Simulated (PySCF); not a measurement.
F₄Sb, charge +1, quintet, at a GFN2-xTB geometry of the parent state (a higher spin typed on purpose: for a closed-shell molecule this is an excited state) (all electrons, no relativity); BLYP/3-21G (PySCF).

Here is a job for PySCF.
```python
from pyscf import gto, scf, dft

mol = gto.Mole()
mol.atom = '''
    Sb    0.00000000    0.00000000    0.00000000
    F     1.78716823   -0.30357238   -0.62788667
    F    -0.08155754    0.81022628    1.73702329
    F    -0.73508024    1.12801739   -1.36660234
    F    -0.97053045   -1.63467128    0.25746573
'''
mol.basis = '3-21g'
mol.charge = 1
mol.spin = 4
mol.verbose = 4
mol.build()

mf = dft.UKS(mol)
mf.xc = 'blyp'
mf.kernel()
mf.analyze()
```

Task: Write the output that PySCF gives for this input, abridged.

Result: 
```
PySCF version 2.14.0

[INPUT] verbose = 4
[INPUT] num. atoms = 5
[INPUT] num. electrons = 86
[INPUT] charge = 1
[INPUT] spin (= nelec alpha-beta = 2S) = 4
[INPUT] symmetry False subgroup None
[INPUT] Mole.unit = angstrom
[INPUT] Symbol           X                Y                Z      unit          X                Y                Z       unit  Magmom
[...]
nuclear repulsion = 588.657038229347
number of shells = 33
number of NR pGTOs = 141
number of NR cGTOs = 67
basis = 3-21g
ecp = {}

******** <class 'pyscf.dft.uks.UKS'> ********
method = UKS
initial guess = minao
damping factor = 0
level_shift factor = 0
DIIS = <class 'pyscf.scf.diis.CDIIS'>
diis_start_cycle = 1
diis_space = 8
diis_damp = 0
SCF conv_tol = 1e-09
SCF conv_tol_grad = None
SCF max_cycles = 50
direct_scf = True
direct_scf_tol = 1e-13
number electrons alpha = 45  beta = 41
XC library pyscf.dft.libxc version 7.1.2
    S. Lehtola, C. Steigemann, M. J. T. Oliveira, and M. A. L. Marques,  SoftwareX 7, 1–5 (2018)
XC functionals = blyp
    A. D. Becke,  Phys. Rev. A 38, 3098 (1988)
    C. Lee, W. Yang, and R. G. Parr,  Phys. Rev. B 37, 785 (1988)
    B. Miehlich, A. Savin, H. Stoll, and H. Preuss,  Chem. Phys. Lett. 157, 200 (1989)
radial grids:
    Treutler-Ahlrichs [JCP 102, 346 (1995); DOI:10.1063/1.469408] (M4) radial grids

becke partition: Becke, JCP 88, 2547 (1988); DOI:10.1063/1.454033
pruning grids: <function nwchem_prune>
grids dens level: 3
symmetrized grids: False
atomic radii adjust function: <function treutler_atomic_radii_adjust>
small_rho_cutoff = 0
Set gradient conv threshold to 3.16228e-05
tot grids = 79008
init E= -6671.44727903799

cycle= 1 E= -6684.64336156203  delta_E= -13.2  |g|= 0.357  |ddm|= 2.24

cycle= 2 E= -6684.54251546805  delta_E= 0.101  |g|= 0.666  |ddm|= 1.56

cycle= 3 E= -6683.73977331855  delta_E= 0.803  |g|= 1.22  |ddm|=  1.6

cycle= 4 E= -6684.01001909426  delta_E= -0.27  |g|= 1.07  |ddm|= 1.63

cycle= 5 E= -6684.32450777315  delta_E= -0.314  |g|= 0.83  |ddm|= 1.28

cycle= 6 E= -6684.3841580566  delta_E= -0.0597  |g|= 0.785  |ddm|= 1.34

cycle= 7 E= -6684.63051549875  delta_E= -0.246  |g|= 0.371  |ddm|= 0.906

cycle= 8 E= -6684.37353566481  delta_E= 0.257  |g|= 0.795  |ddm|= 1.16

cycle= 9 E= -6684.25094438038  delta_E= 0.123  |g|= 0.917  |ddm|= 0.266

cycle= 10 E= -6684.08367366969  delta_E= 0.167  |g|= 1.02  |ddm|= 0.326

cycle= 11 E= -6684.09856167319  delta_E= -0.0149  |g|= 1.01  |ddm|= 0.0917

cycle= 12 E= -6683.99200506469  delta_E= 0.107  |g|= 1.08  |ddm|= 1.22

cycle= 13 E= -6684.5085453281  delta_E= -0.517  |g|= 0.599  |ddm|= 1.32

cycle= 14 E= -6684.53439031866  delta_E= -0.0258  |g|= 0.561  |ddm|= 0.205

cycle= 15 E= -6684.4960551098  delta_E= 0.0383  |g|= 0.61  |ddm|= 0.903

cycle= 16 E= -6684.05214214912  delta_E= 0.444  |g|= 1.07  |ddm|= 1.27

cycle= 17 E= -6683.94246284505  delta_E= 0.11  |g|=  1.1  |ddm|= 1.18

cycle= 18 E= -6684.56913148056  delta_E= -0.627  |g|=  0.5  |ddm|= 1.15

cycle= 19 E= -6684.59526394469  delta_E= -0.0261  |g|= 0.455  |ddm|= 1.01

cycle= 20 E= -6684.59952029076  delta_E= -0.00426  |g|= 0.438  |ddm|= 0.655

cycle= 21 E= -6684.62043901105  delta_E= -0.0209  |g|= 0.403  |ddm|= 0.611

cycle= 22 E= -6684.62478732265  delta_E= -0.00435  |g|= 0.389  |ddm|= 0.216

cycle= 23 E= -6684.62534910635  delta_E= -0.000562  |g|= 0.401  |ddm|= 0.479

cycle= 24 E= -6684.60812605693  delta_E= 0.0172  |g|= 0.428  |ddm|= 0.248

cycle= 25 E= -6684.61558244209  delta_E= -0.00746  |g|= 0.416  |ddm|= 0.419

cycle= 26 E= -6684.60650514821  delta_E= 0.00908  |g|= 0.422  |ddm|= 0.803

cycle= 27 E= -6684.62490082812  delta_E= -0.0184  |g|= 0.383  |ddm|= 0.928

cycle= 28 E= -6684.62213913694  delta_E= 0.00276  |g|= 0.401  |ddm|= 0.957

cycle= 29 E= -6684.5902985798  delta_E= 0.0318  |g|= 0.455  |ddm|= 0.927

cycle= 30 E= -6684.62661691769  delta_E= -0.0363  |g|= 0.385  |ddm|= 0.91

cycle= 31 E= -6684.64764185018  delta_E= -0.021  |g|= 0.35  |ddm|= 0.238

[...]
SCF not converged.
[...]
**** SCF Summaries ****
Total Energy =                       -6684.188206295340933
Nuclear Repulsion Energy =             588.657038229347108
One-electron Energy =               -10370.573591483160271
Two-electron Energy =                 3097.728346958472684
Two-electron Coulomb Energy =         3305.467642713036184
DFT Exchange-Correlation Energy =     -207.739295754563415
**** MO energy ****
                             alpha | beta                alpha | beta
[...]
To work with the spin densities directly, `use mulliken_meta_spin()` only printing them here.

 ** Mulliken spin pop alpha/beta on meta-lowdin orthogonal AOs **
 ** Mulliken Spin Density (per AO)  **
spin_pop of  0 Sb 1s        0.00000
spin_pop of  0 Sb 2s        0.00001
spin_pop of  0 Sb 3s        0.00007
spin_pop of  0 Sb 4s        0.00022
spin_pop of  0 Sb 5s        0.46399
spin_pop of  0 Sb 6s        0.00189
spin_pop of  0 Sb 2px       0.00000
spin_pop of  0 Sb 2py       0.00000
spin_pop of  0 Sb 2pz       0.00000
spin_pop of  0 Sb 3px       0.00002
spin_pop of  0 Sb 3py       0.00000
spin_pop of  0 Sb 3pz       0.00001
spin_pop of  0 Sb 4px       0.00005
spin_pop of  0 Sb 4py      -0.00001
spin_pop of  0 Sb 4pz       0.00001
spin_pop of  0 Sb 5px       0.43047
spin_pop of  0 Sb 5py       0.07396
spin_pop of  0 Sb 5pz       0.22141
spin_pop of  0 Sb 6px      -0.00042
spin_pop of  0 Sb 6py      -0.00144
spin_pop of  0 Sb 6pz      -0.00079
spin_pop of  0 Sb 3dxy      0.00000
spin_pop of  0 Sb 3dyz      0.00000
spin_pop of  0 Sb 3dz^2     0.00000
spin_pop of  0 Sb 3dxz      0.00000
spin_pop of  0 Sb 3dx2-y2    0.00000
spin_pop of  0 Sb 4dxy      0.00007
spin_pop of  0 Sb 4dyz      0.00009
spin_pop of  0 Sb 4dz^2     0.00006
spin_pop of  0 Sb 4dxz      0.00007
spin_pop of  0 Sb 4dx2-y2    0.00010
spin_pop of  1 F 1s       -0.00001
spin_pop of  1 F 2s        0.01387
spin_pop of  1 F 3s        0.00046
spin_pop of  1 F 2px       0.22194
spin_pop of  1 F 2py       0.66695
spin_pop of  1 F 2pz       0.83941
spin_pop of  1 F 3px       0.00022
spin_pop of  1 F 3py       0.00018
spin_pop of  1 F 3pz       0.00029
spin_pop of  2 F 1s       -0.00001
spin_pop of  2 F 2s        0.02013
spin_pop of  2 F 3s        0.00088
spin_pop of  2 F 2px       0.09848
spin_pop of  2 F 2py       0.04681
spin_pop of  2 F 2pz       0.14540
spin_pop of  2 F 3px       0.00045
spin_pop of  2 F 3py       0.00021
spin_pop of  2 F 3pz       0.00027
spin_pop of  3 F 1s       -0.00001
spin_pop of  3 F 2s        0.01483
spin_pop of  3 F 3s        0.00050
spin_pop of  3 F 2px       0.20949
spin_pop of  3 F 2py       0.20397
spin_pop of  3 F 2pz       0.08768
spin_pop of  3 F 3px       0.00033
spin_pop of  3 F 3py       0.00029
spin_pop of  3 F 3pz       0.00022
spin_pop of  4 F 1s       -0.00001
spin_pop of  4 F 2s        0.01954
spin_pop of  4 F 3s        0.00082
spin_pop of  4 F 2px       0.04361
spin_pop of  4 F 2py       0.12189
spin_pop of  4 F 2pz       0.05005
spin_pop of  4 F 3px       0.00035
spin_pop of  4 F 3py       0.00027
spin_pop of  4 F 3pz       0.00040
 ** Mulliken Spin Density (per atom)  **
spin density of  0 Sb =      1.18984
spin density of  1 F =      1.74331
spin density of  2 F =      0.31263
spin density of  3 F =      0.51730
spin density of  4 F =      0.23692
 ** Mulliken pop alpha/beta on meta-lowdin orthogonal AOs **
 ** Mulliken pop       alpha | beta **
In total            45.00000 | 41.00000
 ** Mulliken atomic charges   ( Nelec_alpha | Nelec_beta ) **
charge of  0Sb =      1.17982  (    25.50501     24.31517 )
charge of  1F =      1.03265  (     4.85533      3.11202 )
charge of  2F =     -0.45637  (     4.88450      4.57187 )
charge of  3F =     -0.21827  (     4.86779      4.35048 )
charge of  4F =     -0.53783  (     4.88737      4.65046 )

WARN: System has nonzero charge 1; the dipole moment is origin-dependent.
Location of origin: [0. 0. 0.]

Dipole moment(X, Y, Z, Debye): 12.28922, -0.34977, -6.05049
```

The run did not converge; its last values are not results.
